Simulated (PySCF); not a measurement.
Isomers of C4H13NSSi2.

All values: PBE0/pcSseg-1 (PySCF) at GFN2-xTB geometries, gas phase, one conformer each.

**Question.** Rank by the lowest Hirshfeld charge on any atom, highest value first.
A. `[CH3:1][N:2]1[CH2:3][CH2:4][SiH2:5][S:6][Si@@H:7]1[CH3:8]` with C1–N2–C3–C4 98°, N2–C3–C4–Si5 74°, C3–C4–Si5–S6 -15°, C4–Si5–S6–Si7 -38°
B. `[CH3:1][C:2]1([CH3:3])[CH2:4][NH:5][Si@H:6]1[S:7][SiH3:8]` with N5–Si6–S7–Si8 -65°, C1–C2–C4–N5 -127°, C2–C4–N5–Si6 11°, C4–N5–Si6–S7 -126°, C1–C2–Si6–N5 123°
C. `[CH3:1][S:2][Si@@H:3]([SiH3:4])[NH:5][CH:6]1[CH2:7][CH2:8]1` with C1–S2–Si3–Si4 61°, S2–Si3–N5–C6 -168°, Si3–N5–C6–C7 180°
D. `[CH2:1]=[C:2]([S:3][CH3:4])[Si@H:5]([CH3:6])[SiH2:7][NH2:8]` with C1–C2–S3–C4 -4°, C1–C2–Si5–C6 -129°, C2–Si5–Si7–N8 -171°, Si5–Si7–N8–H -174° and 49°

**Answer.** A (-0.216 e), C (-0.240 e), B (-0.253 e), D (-0.323 e).

**Question.** Rank by dipole moment, lowest first.
A. `[CH3:1][S:2][Si@@H:3]([SiH3:4])[NH:5][CH:6]1[CH2:7][CH2:8]1` with C1–S2–Si3–Si4 61°, S2–Si3–N5–C6 -168°, Si3–N5–C6–C7 180°
B. `[CH2:1]=[CH:2][CH2:3][NH:4][Si@H:5]([SiH3:6])[S:7][CH3:8]` with C1–C2–C3–N4 115°, C2–C3–N4–Si5 -74°, C3–N4–Si5–Si6 -60°, N4–Si5–S7–C8 173°
C. `[CH3:1][C:2]1([CH3:3])[CH2:4][NH:5][Si@H:6]1[S:7][SiH3:8]` with N5–Si6–S7–Si8 -65°, C1–C2–C4–N5 -127°, C2–C4–N5–Si6 11°, C4–N5–Si6–S7 -126°, C1–C2–Si6–N5 123°
D. `[CH3:1][N:2]1[CH2:3][CH2:4][SiH2:5][S:6][Si@@H:7]1[CH3:8]` with C1–N2–C3–C4 98°, N2–C3–C4–Si5 74°, C3–C4–Si5–S6 -15°, C4–Si5–S6–Si7 -38°

**Answer.** A (0.91 D), B (1.11 D), C (1.98 D), D (2.84 D).

**Question.** Rank by LUMO energy, lowest first.
A. `[CH3:1][N:2]1[CH2:3][CH2:4][SiH2:5][S:6][Si@@H:7]1[CH3:8]` with C1–N2–C3–C4 98°, N2–C3–C4–Si5 74°, C3–C4–Si5–S6 -15°, C4–Si5–S6–Si7 -38°
B. `[CH3:1][S:2][Si@@H:3]([SiH3:4])[NH:5][CH:6]1[CH2:7][CH2:8]1` with C1–S2–Si3–Si4 61°, S2–Si3–N5–C6 -168°, Si3–N5–C6–C7 180°
C. `[CH3:1][C:2]1([CH3:3])[CH2:4][NH:5][Si@H:6]1[S:7][SiH3:8]` with N5–Si6–S7–Si8 -65°, C1–C2–C4–N5 -127°, C2–C4–N5–Si6 11°, C4–N5–Si6–S7 -126°, C1–C2–Si6–N5 123°

**Answer.** B (-0.44 eV), C (-0.19 eV), A (0.45 eV).

All values together:

```json
{"SMILES": "CC1(C)CN[Si@H]1S[SiH3]", "μ (D)": "1.98", "HOMO (eV)": "-6.74", "LUMO (eV)": "-0.19", "lowest IAO charge (e)": "-0.684 (N)", "highest IAO charge (e)": "+0.907 (Si)", "lowest Hirshfeld charge (e)": "-0.253 (N)", "highest Hirshfeld charge (e)": "+0.352 (Si)"}
{"SMILES": "C=C(SC)[Si@H](C)[SiH2]N", "μ (D)": "1.08", "HOMO (eV)": "-6.21", "LUMO (eV)": "-0.21", "lowest IAO charge (e)": "-0.843 (N)", "highest IAO charge (e)": "+0.611 (Si)", "lowest Hirshfeld charge (e)": "-0.323 (N)", "highest Hirshfeld charge (e)": "+0.269 (Si)"}
{"SMILES": "C=CCN[Si@H]([SiH3])SC", "μ (D)": "1.11", "HOMO (eV)": "-6.59", "LUMO (eV)": "-0.42", "lowest IAO charge (e)": "-0.669 (N)", "highest IAO charge (e)": "+0.696 (Si)", "lowest Hirshfeld charge (e)": "-0.243 (N)", "highest Hirshfeld charge (e)": "+0.271 (Si)"}
{"SMILES": "CN1CC[SiH2]S[Si@@H]1C", "μ (D)": "2.84", "HOMO (eV)": "-6.34", "LUMO (eV)": "0.45", "lowest IAO charge (e)": "-0.729 (C)", "highest IAO charge (e)": "+0.955 (Si)", "lowest Hirshfeld charge (e)": "-0.216 (C)", "highest Hirshfeld charge (e)": "+0.366 (Si)"}
{"SMILES": "CS[Si@@H]([SiH3])NC1CC1", "μ (D)": "0.91", "HOMO (eV)": "-6.32", "LUMO (eV)": "-0.44", "lowest IAO charge (e)": "-0.660 (N)", "highest IAO charge (e)": "+0.707 (Si)", "lowest Hirshfeld charge (e)": "-0.240 (N)", "highest Hirshfeld charge (e)": "+0.278 (Si)"}
```

Conformers: `[CH3:1][C:2]1([CH3:3])[CH2:4][NH:5][Si@H:6]1[S:7][SiH3:8]` with N5–Si6–S7–Si8 -65°, C1–C2–C4–N5 -127°, C2–C4–N5–Si6 11°, C4–N5–Si6–S7 -126°, C1–C2–Si6–N5 123°; `[CH2:1]=[C:2]([S:3][CH3:4])[Si@H:5]([CH3:6])[SiH2:7][NH2:8]` with C1–C2–S3–C4 -4°, C1–C2–Si5–C6 -129°, C2–Si5–Si7–N8 -171°, Si5–Si7–N8–H -174° and 49°; `[CH2:1]=[CH:2][CH2:3][NH:4][Si@H:5]([SiH3:6])[S:7][CH3:8]` with C1–C2–C3–N4 115°, C2–C3–N4–Si5 -74°, C3–N4–Si5–Si6 -60°, N4–Si5–S7–C8 173°; `[CH3:1][N:2]1[CH2:3][CH2:4][SiH2:5][S:6][Si@@H:7]1[CH3:8]` with C1–N2–C3–C4 98°, N2–C3–C4–Si5 74°, C3–C4–Si5–S6 -15°, C4–Si5–S6–Si7 -38°; `[CH3:1][S:2][Si@@H:3]([SiH3:4])[NH:5][CH:6]1[CH2:7][CH2:8]1` with C1–S2–Si3–Si4 61°, S2–Si3–N5–C6 -168°, Si3–N5–C6–C7 180°.

Time and hardware: 5 timed runs behind this (PBE0/pcSseg-1 NMR shielding; inputs of 21 atoms) took 53 s to 2.3 min of wall time each (median 86 s), on one thread of various Arm Neoverse and Intel Xeon processors. The hosts were shared, so the times are rough.
